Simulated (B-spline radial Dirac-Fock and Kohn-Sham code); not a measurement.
Th: non-radiative channels of the M5 vacancy

System: neutral thorium, configuration 1s2 2s2 2p6 3s2 3p6 3d10 4s2 4p6 4d10 4f14 5s2 5p6 5d10 6s2 6p6 6d2 7s2.

The run's input, task.json:

```json
{"items": [{
  "Z": 90,
  "q": 0,
  "cfg": [[1, 0, 2], [2, 0, 2], [2, 1, 6], [3, 0, 2], [3, 1, 6], [3, 2, 10], [4, 0, 2], [4, 1, 6], [4, 2, 10], [4, 3, 14], [5, 0, 2], [5, 1, 6], [5, 2, 10], [6, 0, 2], [6, 1, 6], [6, 2, 2], [7, 0, 2]],
  "A": 232,
  "rrms": 5.7848,
  "do": ["binding", "quiet", "decay"],
  "holes": ["K", "L1", "L2", "L3", "M1", "M2", "M3", "M4", "M5", "N1", "N2", "N3", "N4", "N5", "N6", "N7"]
}]}
```

Run with: `python xray_run.py task.json out`

The computed values come from a radial atomic solver: independent-particle rates on relativistic LDA orbitals of the hole state (multipoles up to L = 3, Coulomb Auger matrix elements, transition energies from Dirac-Fock). Kinetic energies are configuration averages from the vacuum level; the two-hole energies are estimated from single-hole states.

| transition | kinetic energy (eV) | width (meV) | share (%) |
| --- | --- | --- | --- |
| M5-N1N5 | 1273.0 | 111 | 3.3 |
| M5-N2N5 | 1430.3 | 113 | 3.4 |
| M5-N3N5 | 1638.8 | 165 | 4.9 |
| M5-N4N5 | 1890.0 | 237 | 7.1 |
| M5-N5N5 | 1928.6 | 261 | 7.8 |
| M5-N4N7 | 2235.2 | 141 | 4.2 |
| M5-N5N6 | 2264.1 | 218 | 6.5 |
| M5-N5N7 | 2275.8 | 353 | 10.6 |
| M5-N6N7 | 2608.8 | 609 | 18.3 |
| M5-N7N7 | 2619.1 | 416 | 12.5 |

The listed channels hold 79 % of the non-radiative rate. Summed by principal shells, of 3.33 eV in all: MNN 85.3 %, MNO 13.0 %, MNP 0.9 %, MOO 0.7 %.
